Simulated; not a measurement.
Reaction (hydrogenolysis of the Si–C bond): `CC[SiH](F)[SiH3]` + H₂ → `F[SiH2][SiH3]` + `CC`

Gas-phase electronic energies from the program, PBE0-D4/def2-TZVP geometries. CBS: MP2 limit from def2 TZ/QZ plus the TZ coupled-cluster correction, frozen cores. This one scheme is used for every species. Functionals use def2-TZVPP. HSE06 is defined as in plane-wave codes. One conformer a species, not always the lowest.

**Question.** Is it downhill or uphill in electronic energy at CCSD(T)/CBS, and by how much? (An estimate is asked.)

**Answer.** Computed: Downhill: ΔE = -0.20 eV.

**Question.** What do these levels give: LDA (SPW92), BLYP-D4, PBE0-D4, revPBE, BLYP, r2SCAN, HSE06, BHLYP, LC-ωPBE, SCS-MP2/def2-QZVPP, HF/CBS(def2), CCSD/CBS(def2)? (Estimate.)

**Answer.** The calculation gave: LDA (SPW92) -0.15, BLYP-D4 -0.19, PBE0-D4 -0.20, revPBE -0.30, BLYP -0.36, r2SCAN -0.21, HSE06 -0.28, BHLYP -0.40, LC-ωPBE -0.27, SCS-MP2/def2-QZVPP -0.24, HF/CBS(def2) -0.52, CCSD/CBS(def2) -0.26 eV.

Largest T1 diagnostic among the species: 0.012.

The D4 term adds +0.14 eV with B3LYP and +0.08 eV with PBE0; it sums over pairs of atoms, weighted by their polarisabilities, and B3LYP, whose exchange is more repulsive, gets the larger term. At CCSD(T), def2-SVP lies −0.13 eV from the extrapolated value and def2-TZVPP −0.03 eV. In def2-TZVPP, CCSD(T) changes the Hartree–Fock value by +0.29 eV (the triples alone add +0.06 eV) and MP2 changes it by +0.35 eV.

B3LYP here is the variant with VWN-RPA as its local correlation; programs differ in this.

Wall-clock times of runs on species here (2 to 14 atoms): CCSD(T)/def2-SVP single point (4 runs), 0.1 to 6.5 s each on 2 to 4 threads; PBE0-D4/def2-TZVPP single point (4 runs), 0.05 to 4.7 s each on 2 to 4 threads; MP2/def2-QZVPP single point (2 runs), 8.5 to 34 s each on 2 to 4 threads; CCSD(T)/def2-QZVPP single point (2 runs), 0.15 s to 4.8 min each on 2 threads. The processor was Intel Xeon Platinum 8175M (where recorded). Some hosts were shared, so the times are rough. The program was a development build.
